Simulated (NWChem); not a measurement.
System: AlH₄O₃F; SMILES of its parts O.[OH][Al]([OH])[F]

Excerpt of the output:

```
             Northwest Computational Chemistry Package (NWChem) 7.3.0
             --------------------------------------------------------

                             Geometry "geometry" -> ""
                             -------------------------

 Output coordinates in angstroms (scale by  1.889725989 to convert to a.u.)

  No.       Tag          Charge          X              Y              Z
 ---- ---------------- ---------- -------------- -------------- --------------
    1 Al                  13.0000     0.00216000     0.23651800     0.12777700
    2 F                    9.0000     1.40816300    -0.07920000     0.98457600
    3 O                    8.0000    -0.26941200     1.84008500    -0.42377900
    4 H                    1.0000     0.45344000     2.47783000    -0.38950600
    5 O                    8.0000    -1.39315700    -0.74425700     0.44738600
    6 H                    1.0000    -2.20830800    -0.34118800     0.76634200
    7 O                    8.0000     0.44876800    -1.03793900    -1.33751300
    8 H                    1.0000    -0.33423300    -1.61806600    -1.22570100
    9 H                    1.0000     1.22843600    -1.54215100    -1.04136500

 Effective nuclear repulsion energy (a.u.)     250.8790059452

  pbe96 is a nonlocal functional; adding pw91lda local functional.
                              NWChem Property Module
                              ----------------------

                                 NWChem DFT Module
                                 -----------------

 Summary of "ao basis" -> "ao basis" (spherical)
 ------------------------------------------------------------------------------
       Tag                 Description            Shells   Functions and Types
 ---------------- ------------------------------  ------  ---------------------
 Al                          6-31g*                  8       18   4s3p1d
 F                           6-31g*                  6       14   3s2p1d
 O                           6-31g*                  6       14   3s2p1d
 H                           6-31g*                  2        2   2s

            General Information
            -------------------
          SCF calculation type: DFT
          Wavefunction type:  closed shell.
          No. of atoms     :     9
          No. of electrons :    50
           Alpha electrons :    25
            Beta electrons :    25
          Charge           :     0
          Spin multiplicity:     1
          Use of symmetry is: off; symmetry adaption is: off
          Maximum number of iterations: 150
          AO basis - number of functions:    82
                     number of shells:    40
          Convergence on energy requested:  1.00D-06
          Convergence on density requested:  1.00D-05
          Convergence on gradient requested:  5.00D-04

              XC Information
              --------------
          PerdewBurkeErnzerhof Exchange Functional  1.000
            Perdew 1991 LDA Correlation Functional  1.000 local
           PerdewBurkeErnz. Correlation Functional  1.000 non-local

             Grid Information
             ----------------
          Grid used for XC integration:  medium
          Radial quadrature: Mura-Knowles
          Angular quadrature: Lebedev.
          Tag              B.-S. Rad. Rad. Pts. Rad. Cut. Ang. Pts.
          ---              ---------- --------- --------- ---------
          Al                  1.25       88           8.0       590
          F                   0.50       49          10.0       434
          O                   0.60       49          10.0       434
          H                   0.35       45          11.0       434
          Grid pruning is: on
          Number of quadrature shells:   464
          Spatial weights used:  Erf1

      Superposition of Atomic Density Guess
      -------------------------------------

 Sum of atomic energies:        -567.48696958

      Non-variational initial energy
      ------------------------------

 Total energy =    -568.440758
 1-e energy   =   -1285.747001
 2-e energy   =     466.427237
 HOMO         =      -0.494889
 LUMO         =      -0.026101

   convergence    iter        energy       DeltaE   RMS-Dens  Diis-err
 ---------------- ----- ----------------- --------- --------- ---------
 d= 0,ls=0.0,diis     1   -569.8727531820 -8.21D+02  2.41D-02  1.61D+00
 d= 0,ls=0.0,diis     2   -569.5635382894  3.09D-01  1.49D-02  5.10D+00
 d= 0,ls=0.0,diis     3   -570.0338758928 -4.70D-01  2.07D-03  5.90D-02
 d= 0,ls=0.0,diis     4   -570.0373421712 -3.47D-03  9.60D-04  2.48D-02
 d= 0,ls=0.0,diis     5   -570.0395271589 -2.18D-03  2.06D-04  9.88D-04
  Resetting Diis
 d= 0,ls=0.0,diis     6   -570.0396131368 -8.60D-05  6.13D-05  7.20D-05
 d= 0,ls=0.0,diis     7   -570.0396193407 -6.20D-06  4.05D-05  5.96D-06
 d= 0,ls=0.0,diis     8   -570.0396177647  1.58D-06  2.81D-05  2.35D-05
 d= 0,ls=0.0,diis     9   -570.0396198658 -2.10D-06  3.18D-06  1.60D-07
 d= 0,ls=0.0,diis    10   -570.0396198810 -1.52D-08  8.60D-07  1.77D-08

         Total DFT energy =     -570.039619880950
      One electron energy =    -1291.469878810423
           Coulomb energy =      526.653197926914
    Exchange-Corr. energy =      -56.101944942660
 Nuclear repulsion energy =      250.879005945219

 Numeric. integr. density =       50.000005362392

                       DFT Final Molecular Orbital Analysis
                       ------------------------------------

 Vector   23  Occ=2.000000D+00  E=-2.555761D-01
              MO Center= -2.2D-01,  1.5D+00, -2.3D-01, r^2= 2.0D+00
   Bfn.  Coefficient  Atom+Function         Bfn.  Coefficient  Atom+Function
  ----- ------------  ---------------      ----- ------------  ---------------
    35      0.418753  3 O  px                36     -0.315232  3 O  py
    39      0.295028  3 O  px                40     -0.216257  3 O  py
    22     -0.190048  2 F  py                37      0.172400  3 O  pz
    38     -0.150144  3 O  s                  8      0.137130  1 Al py
    26     -0.132662  2 F  py                52     -0.129624  5 O  py

 Vector   24  Occ=2.000000D+00  E=-2.402503D-01
              MO Center= -9.6D-01, -8.5D-02,  2.5D-01, r^2= 2.5D+00
   Bfn.  Coefficient  Atom+Function         Bfn.  Coefficient  Atom+Function
  ----- ------------  ---------------      ----- ------------  ---------------
    53      0.466239  5 O  pz                57      0.357349  5 O  pz
    37      0.230346  3 O  pz                52     -0.180623  5 O  py
    41      0.167785  3 O  pz                35     -0.162023  3 O  px
    56     -0.136174  5 O  py                51      0.133136  5 O  px
    39     -0.122947  3 O  px                55      0.105257  5 O  px

 Vector   25  Occ=2.000000D+00  E=-2.324036D-01
              MO Center= -5.1D-01,  1.1D+00, -1.9D-01, r^2= 2.4D+00
   Bfn.  Coefficient  Atom+Function         Bfn.  Coefficient  Atom+Function
  ----- ------------  ---------------      ----- ------------  ---------------
    37      0.509776  3 O  pz                41      0.391443  3 O  pz
    53     -0.295367  5 O  pz                57     -0.238314  5 O  pz
    51     -0.115014  5 O  px                36      0.108808  3 O  py
    35     -0.092080  3 O  px                55     -0.085089  5 O  px
    40      0.084391  3 O  py                22     -0.075754  2 F  py

 Vector   26  Occ=0.000000D+00  E=-2.501933D-02
              MO Center=  2.8D-01, -7.2D-01, -5.1D-01, r^2= 5.2D+00
   Bfn.  Coefficient  Atom+Function         Bfn.  Coefficient  Atom+Function
  ----- ------------  ---------------      ----- ------------  ---------------
    10      0.851400  1 Al s                 70     -0.776028  7 O  s
    82      0.560222  9 H  s                 80      0.415800  8 H  s
    54     -0.354648  5 O  s                 38     -0.286938  3 O  s
    66     -0.184548  7 O  s                 24     -0.182176  2 F  s
    64      0.177348  6 H  s                 72      0.170502  7 O  py

 Vector   27  Occ=0.000000D+00  E= 2.258627D-02
              MO Center= -7.4D-03,  3.5D-01,  2.6D-01, r^2= 6.6D+00
   Bfn.  Coefficient  Atom+Function         Bfn.  Coefficient  Atom+Function
  ----- ------------  ---------------      ----- ------------  ---------------
    10      0.582861  1 Al s                 82     -0.523587  9 H  s
    70      0.503552  7 O  s                 12      0.474605  1 Al py
    38     -0.436192  3 O  s                 13      0.329640  1 Al pz
    48      0.258931  4 H  s                 54     -0.226069  5 O  s
    80     -0.205273  8 H  s                 64      0.198696  6 H  s

 Vector   28  Occ=0.000000D+00  E= 4.915429D-02
              MO Center= -1.2D-01,  3.9D-01,  4.5D-04, r^2= 7.3D+00
   Bfn.  Coefficient  Atom+Function         Bfn.  Coefficient  Atom+Function
  ----- ------------  ---------------      ----- ------------  ---------------
    11      0.711889  1 Al px                54      0.534155  5 O  s
    12      0.454331  1 Al py                64     -0.384293  6 H  s
    38     -0.344488  3 O  s                 48      0.307091  4 H  s
    80     -0.305050  8 H  s                 13     -0.272229  1 Al pz
    39     -0.208853  3 O  px                71     -0.204318  7 O  px

     Multipole analysis of the density
     ---------------------------------

     L   x y z        total         alpha         beta         nuclear
     -   - - -        -----         -----         ----         -------
     0   0 0 0     -0.000000    -25.000000    -25.000000     50.000000

     1   1 0 0      0.150484     -1.937764     -1.937764      4.026012
     1   0 1 0     -0.737479     -2.070883     -2.070883      3.404287
     1   0 0 1     -0.599724      1.475718      1.475718     -3.551160

     2   2 0 0    -23.456752    -87.199718    -87.199718    150.942684
     2   1 1 0      0.255749     -0.102338     -0.102338      0.460424
     2   1 0 1     -3.366389     -3.233635     -3.233635      3.100882
     2   0 2 0    -21.283638   -103.798908   -103.798908    186.314178
     2   0 1 1      3.894673     -5.654860     -5.654860     15.204393
     2   0 0 2    -26.334957    -66.040674    -66.040674    105.746391

 *** CALLING NEW AORESP DRIVER FOR CLOSED AND OPEN SHELLS ***
 Entering AOResponse driver routine

--------------------------------------------------------------------------------

          -----------------------------------------------
          Solving response equations for perturbing field
          -----------------------------------------------

 number of frequencies:     1
 frequency in a.u.:  0.0000000E+00
 Perturbing field: electric
 Using El. Dipole Length Gauge

 Setting up CPKS with frequency omega =      0.00000000 a.u.

 STATIC response

                                NWChem CPHF Module
                                ------------------

  scftype          =     RHF
  nclosed          =       25
  nopen            =        0
  variables        =     1425
  # of vectors     =        3
  tolerance        = 0.10D-03
  level shift      = 0.00D+00
  max iterations   =       50
  max subspace     =       30

 SCF residual:    3.0769296575412161E-005

Iterative solution of linear equations
  No. of variables     1425
  No. of equations        3
  Maximum subspace       30
        Iterations       50
       Convergence  1.0D-04

   iter   nsub   residual    time
   ----  ------  --------  ---------
     1      3    1.83D+00       7.6
     2      6    2.16D+00       8.8
     3      9    1.96D-01      10.0
     4     12    8.39D-02      11.3
     5     15    1.46D-02      12.5
     6     18    8.64D-04      13.7
     7     21    8.40D-05      14.9

 Electric Dipole Response Matrix (nonzero elements):

              1        2        3
    1   32.0320   0.2151  -1.1760
    2    0.2152  33.8311   0.5749
    3   -1.1760   0.5749  27.6133

 ------------------------------------------
 average:        31.15882 + I       0.00000

 DFT Linear Response polarizability / au
 Frequency  =       0.0000000 / au
              X              Y              Z
 -----------------------------------------------
 X      32.0320247      0.2151340     -1.1760018
 Y       0.2151931     33.8310992      0.5748879
 Z      -1.1760328      0.5749284     27.6133326
 -----------------------------------------------
 Eigenvalues =      32.3224612     33.8907920     27.2632033
 Isotropic   =      31.1588188
 Anisotropic =       5.9991951
 -----------------------------------------------

 Magnetic Dipole Response Matrix (nonzero elements):

 Exiting AOResponse driver routine
```

Level: PBE/6-31G* (spherical d). Geometry: optimised at B3LYP/6-31G* (spherical d).

Write an input that gives this output.

This is not unique; one that fits is the input that was run:
```
start job
memory heap 200 mb stack 900 mb global 1100 mb
geometry units angstroms noautosym nocenter noautoz
  Al     0.002160     0.236518     0.127777
  F      1.408163    -0.079200     0.984576
  O     -0.269412     1.840085    -0.423779
  H      0.453440     2.477830    -0.389506
  O     -1.393157    -0.744257     0.447386
  H     -2.208308    -0.341188     0.766342
  O      0.448768    -1.037939    -1.337513
  H     -0.334233    -1.618066    -1.225701
  H      1.228436    -1.542151    -1.041365
end
basis spherical
  Al library 6-31g*
  F library 6-31g*
  O library 6-31g*
  H library 6-31g*
end
dft
  xc xpbe96 cpbe96
  iterations 150
end
property
  response 1 0.0
end
task dft property
```
